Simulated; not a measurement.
A geometry optimisation was started from the structure below. [trisilane]+ (intended: bonds 8 H–Si, 2 Si–Si), torsions set: Si1-Si2-Si3-H9 = 120 deg, H4-Si1-Si2-Si3 = 180 deg.

```xyz
11

Si     1.8394     0.7190    -0.0351
Si     0.1836    -0.8996    -0.0961
Si    -1.9666    -0.0659     0.1217
H      3.2072     0.2157    -0.1709
H      1.6556     1.7026    -1.1054
H      1.8002     1.4669     1.2243
H      0.4348    -1.9094     0.9465
H      0.2927    -1.6777    -1.3420
H     -2.7801    -0.3910    -1.0528
H     -1.9577     1.3955     0.2263
H     -2.7094    -0.5559     1.2838
```
Charge +1, spin multiplicity 2.

Level of theory: PBE0/def2-TZVP, unrestricted.

After 33 energy evaluations the energy has fallen by 27.3 kcal/mol and the intended bonds are there. The end point (C2): minimum. The set torsions now read 161, 161°.

Final geometry:
```xyz
11

Si     1.5027     0.8198     0.1473
Si     0.2472    -1.2216    -0.3692
Si    -1.7030     0.1698     0.1519
H      2.8042     0.1378     0.3783
H      1.4125     1.6219    -1.0882
H      0.9208     1.4468     1.3506
H      0.4222    -2.3247     0.5987
H      0.3744    -1.6124    -1.7888
H     -2.6914    -0.6950    -0.5460
H     -1.5174     1.5003    -0.4602
H     -1.7724     0.1576     1.6259
```

At the end point <S²> = 0.76. Bonds are judged by distance (1.2 times the sum of covalent radii, 1.32 for bridging hydrogen, 1.5 where pieces are held stiffly; atoms across a flat four-ring of two O, N, S or halogen bridges, and doubly bridged s-block atoms, are not joined).
